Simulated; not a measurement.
The numbers below are computed, except where a source is named.
All-electron atom: the carbon ion C3+ in [He] 2s1. Level of theory: scalar-relativistic Kohn-Sham, exchange-only PBE, spin-polarised, spherical densities, point nucleus; open shells are filled with parallel spins first (a radial shooting solver on a logarithmic mesh with Libxc functionals).

Unscreened Slater integrals over Kohn-Sham orbitals (cm^-1). They are taken over the spin-up orbitals. Empty in this configuration: 2p.

\begin{tabular}{lr}
integral & value \\ \hline
F0(2s,2s) & 155580 \\
F0(2s,1s) & 217590 \\
G0(2s,1s) & 19096 \\
F0(2s,2p) & 160300 \\
G1(2s,2p) & 97287 \\
F0(1s,1s) & 768360 \\
F0(1s,2p) & 229560 \\
G1(1s,2p) & 31011 \\
F0(2p,2p) & 167440 \\
F2(2p,2p) & 79784 \\
\end{tabular}

Cost: the run behind this took 0.04 s of wall time on one thread (processor not recorded).
